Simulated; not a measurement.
Coherent X-ray form factor from a spherical all-electron density. All-electron calculation, scalar-relativistic Kohn-Sham, r2SCAN, spin-polarised, spherical densities, finite nucleus; meta-GGA in the generalised Kohn-Sham scheme; Fermi nuclear charge, rms radius of each element as measured or else 0.836 A^(1/3) + 0.57 fm. Program: a radial shooting solver on a logarithmic mesh with Libxc functionals.

sin(theta)/lambda (1/angstrom),f0 (electrons)
0.05,73.839
0.1,73.358
0.15,72.571
0.2,71.497
0.25,70.161
0.3,68.594
0.4,64.910
0.5,60.744
0.6,56.385
0.8,48.006
1,40.915
1.25,34.068
1.5,28.844
2,21.191

The species is in the configuration that NIST lists as its ground one. Which atom or ion scatters so?

Answer. The lawrencium ion Lr29+, [Xe] 4f14 5d6. Extrapolating in s^2 from the first two rows gives f0(0) = 74.0, near the electron count 74; among species with that count, the fall with angle is slower the higher Z, and the table is that of Z = 103; from so few rows the species is fixed only to a neighbour or two.

Run time: the run behind this needed 0.24 s of wall time on one thread (processor not recorded).
